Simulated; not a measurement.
# Energy profile

The step: CH₈N₂Si ([CH3][NH][SiH2][NH2]) → SiNH₃ ([NH][SiH2]) + CH₅N ([CH3][NH2]) (still joined by a long Si–N bond); bonds formed: N2–H5; bonds broken: N4–H5; bonds weakened to dative contacts: Si1–N2 (atoms numbered as in the saddle structure below).

Si1  (-0.821, 0.907, 0.580)
N2  (0.597, -0.251, 0.267)
C3  (0.398, -1.512, -0.443)
N4  (-0.070, 1.875, -0.522)
H5  (0.793, 0.727, -0.421)
H6  (-0.839, 1.188, 2.050)
H7  (-2.065, 0.127, 0.290)
H8  (1.261, -0.342, 1.027)
H9  (-0.060, -2.269, 0.197)
H10  (-0.264, -1.332, -1.291)
H11  (1.347, -1.896, -0.822)
H12  (-0.277, 2.777, -0.912)
(Å)

Electronic energies by CCSD(T) at an estimated basis limit (MP2 extrapolated from triple and quadruple zeta, plus CCSD(T) − MP2 in triple zeta), on PBE0-D4/def2-TZVP structures; CH8N2Si, closed shell; no counterpoise correction. Basis: def2-TZVPP and def2-QZVPP; cores frozen in the correlated methods. Extrapolation: Hartree–Fock as exp(−7.88 √X), correlation as X^−2.97.

Question: Give the profile in eV, counted from the start structure. (To be estimated.)

Answer: By the calculation:
```json
{"point": "start structure", "eV": "0.000"}
{"point": "saddle", "eV": "2.197"}
{"point": "end structure", "eV": "1.864"}
{"point": "separated: SiNH3 (linked as [NH][SiH2]; Si1, N4, H6, H7, H12; singlet) + CH5N (linked as [CH3][NH2]; N2, C3, H5, H8, H9, H10, H11; singlet)", "eV": "2.957"}
```

No T1 diagnostic of these runs exceeds 0.019.

For scale, one of the runs: CCSD(T)/def2-TZVPP, 247 basis functions (an equivalent command: `dft run in.yaml --threads 4`). The run took 100 s on 4 CPU threads (shared host), with 5.1 GiB of host memory at its peak.
